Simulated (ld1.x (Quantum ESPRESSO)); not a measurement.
**Reading a pseudo-wave (U)**

Columns: radius, all-electron u(r) and pseudo u(r) of the 6p shell (level -29.31 eV) of uranium in the configuration [Xe] 4f14 5d10 6s2 5f3 6p6 6d1 7s1 7p0; PBE, scalar-relativistic, TM semilocal scheme, ld1.x (Quantum ESPRESSO) 7.5.

| r (bohr) | all-electron | pseudo |
| --- | --- | --- |
| 0.155 | -0.0759 | 0.0173 |
| 0.310 | 0.2624 | 0.0679 |
| 0.465 | -0.2611 | 0.1481 |
| 0.620 | -0.4659 | 0.2516 |
| 0.775 | -0.2572 | 0.3703 |
| 0.930 | 0.1049 | 0.4944 |
| 1.085 | 0.4403 | 0.6130 |
| 1.240 | 0.6812 | 0.7149 |
| 1.395 | 0.8211 | 0.7902 |
| 1.550 | 0.8778 | 0.8318 |
| 1.705 | 0.8741 | 0.8373 |
| 1.860 | 0.8310 | 0.8095 |
| 2.015 | 0.7648 | 0.7554 |
| 2.170 | 0.6876 | 0.6847 |
| 2.325 | 0.6074 | 0.6069 |
| 2.480 | 0.5295 | 0.5294 |
| 2.635 | 0.4567 | 0.4567 |
| 2.790 | 0.3907 | 0.3907 |
| 2.945 | 0.3320 | 0.3320 |
| 3.100 | 0.2805 | 0.2805 |
| 3.255 | 0.2360 | 0.2360 |
| 3.410 | 0.1977 | 0.1977 |
| 3.565 | 0.1652 | 0.1652 |
| 3.720 | 0.1375 | 0.1375 |
| 3.875 | 0.1142 | 0.1142 |
| 4.030 | 0.0946 | 0.0946 |

(1) How many radial nodes do the two functions have?

(2) At about which radius was the pseudo-wave matched?

(3) Is the pseudo-wave norm-conserving?

## Answers

(1) The all-electron 6p function has n − l − 1 = 4 (the table is too coarse to show those close to the nucleus); the pseudo-wave has 0, since the states of the same l below it are removed with the core.

(2) 2.65 bohr. The columns agree to 0.0005 from 2.48 bohr on; several derivatives are matched, so the curves merge somewhat inside the radius.

(3) Yes: the TM semilocal scheme keeps the norm inside the radius equal to the all-electron one, which fixes the energy derivative of the logarithmic derivative at the level.

Timing: the run behind this took 6.8 s on one thread (processor not recorded).
